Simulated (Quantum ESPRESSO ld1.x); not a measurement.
All-electron atom: U XV in [Xe] 4f14 5d10. Method: scalar-relativistic Kohn-Sham, LDA (Slater exchange, Perdew-Zunger correlation), spin-polarised, spherical densities, point nucleus; computed with ld1.x of Quantum ESPRESSO 7.5. Some entries of the table are withheld. Estimate them.

| orbital | occ. | eigenvalue (hartree) | r(max) (bohr) |
|---|---|---|---|
| 1s | 2 | -4272.37 | 0.0081 |
| 2s | 2 | -805.755 | 0.048 |
| 2p | 6 | -670.653 | 0.041 |
| 3s | 2 | -209.746 | (1) |
| 3p | 6 | -172.265 | 0.140 |
| 3d | 10 | -139.820 | 0.114 |
| 4s | 2 | -59.6405 | 0.303 |
| 4p | 6 | -47.3899 | 0.326 |
| 4d | 10 | -35.0984 | 0.328 |
| 4f | 14 | (2) | 0.284 |
| 5s | 2 | -19.5684 | 0.628 |
| 5p | 6 | (3) | 0.696 |
| 5d | 10 | -11.5781 | 0.785 |
| 6s | 0 | -8.85986 | 1.24 |
| 6p | 0 | (4) | 1.40 |

Answer. 
(1) 3s r(max) (bohr): 0.136
(2) 4f eigenvalue (hartree): -22.0717
(3) 5p eigenvalue (hartree): -15.6976
(4) 6p eigenvalue (hartree): -7.51806

Run time: the run behind this took 0.97 s (wall time) on one thread (processor not recorded).
